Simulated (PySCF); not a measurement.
**Ionisation energy of Rn⁵²⁺ by level of theory**

Rn⁵²⁺ [Ar] 3d10 4s2 4p4 (3P) → Rn⁵³⁺ [Ar] 3d10 4s2 4p3 (4S), as a difference of total energies. Computed with PySCF 2.14 in an uncontracted even-tempered set (17 s from 6.6 bohr⁻², ratio 2.5; 11 p from 8.6 bohr⁻², ratio 2.5; 8 d from 15 bohr⁻², ratio 2.5; 4 f from 45 bohr⁻², ratio 2.7; 4 g from 67 bohr⁻², ratio 2.7), with no relativity, point nucleus. Correlated levels: outer shells: [Ne] frozen; virtual orbitals above 40 to 60 times the deepest correlated orbital energy dropped. The calculations carry no spin-orbit coupling.

```tsv
method	ionisation energy (eV)
UHF	3015.8
LDA	3020.3
PBE	3019.5
PBE0	3019.0
r2SCAN	3018.5
MN15	3027.1
r2SCANh	3018.4
MP2 (outer shells)	3017.3
SCS-MP2 (outer shells)	3017.3
```

Spin-orbit coupling is strong in these open shells (close to jj coupling). The scalar numbers leave it out and a first-order estimate fails, so it can dominate the gap to the real levels.

The gap to the reference is mostly relativistic.

For comparison: 3082 ± 4 eV (theoretical estimate listed by NIST; NIST Atomic Spectra Database, ionization energies).
